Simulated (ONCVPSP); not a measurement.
# Transferability test, ONCV potential for Pu

ONCVPSP 4.0.1 input, shortened (lines: element, Z, core and valence counts, functional; n l f; lmax; l rc ep ncon nbas qcut; lloc lpopt rc5 dvloc0; l nproj debl; icmod fcfact rcfact), PBE, scalar-relativistic:

```
  Pu 94.00   13    5        4      upf
    1    0    2.00
    2    0    2.00
    2    1    6.00
    3    0    2.00
    3    1    6.00
    3    2   10.00
    4    0    2.00
    4    1    6.00
    4    2   10.00
    4    3   14.00
    5    0    2.00
    5    1    6.00
    5    2   10.00
    5    3    6.00
    6    0    2.00
    6    1    6.00
    7    0    1.00
    7    1    1.00
    3
    0    2.45    0.00    4    8    5.50
    1    2.85    0.00    3    6    5.40
    2    2.20    0.24    3    6    4.40
    3    1.10    0.00    4    7    9.90
    4    5    0.95   -1.00
    0    2    3.40
    1    2    2.70
    2    1    2.30
    3    2    2.10
    1    0.45    0.00
```

In the d channel the program set the typed energies aside and used 0.050 Ha.

Energies are relative to the spin-unpolarised reference configuration 5f6 6s2 6p6 7s1 7p1; without spin polarisation the order of configurations can differ from experiment. Not all tests gave a result: 1 of 4 tests not solved or not reliable.

| valence configuration | charge | ΔE all-electron (eV) | error AE − PS (meV) |
| --- | --- | --- | --- |
| 5f6 6s2 6p6 7s2 7p0 | 0 | -3.006 | +1.8 |
| 5f6 6s2 6p6 7s1 7p0 | +1 | 3.323 | -2.5 |
| 5f6 6s2 6p6 7s0 7p0 | +2 | 15.043 | -9.7 |

Levels in the configuration 5f6 6s2 6p6 7s0 7p0:

| level | all-electron (eV) | pseudo (eV) |
| --- | --- | --- |
| 5f | -15.214 | -15.212 |
| 6s | -62.414 | -62.404 |
| 6p | -35.738 | -35.728 |

Note: ghosts flagged at negative energy: s at -443.7 eV, p at -205.7 eV, d at -96.4 eV; GHOST(+) flagged for s at 95.5 eV. A true bound ghost makes a file unfit for plane-wave use.

The ONCVPSP run behind this took 7 s of wall time on one thread (processor not recorded).
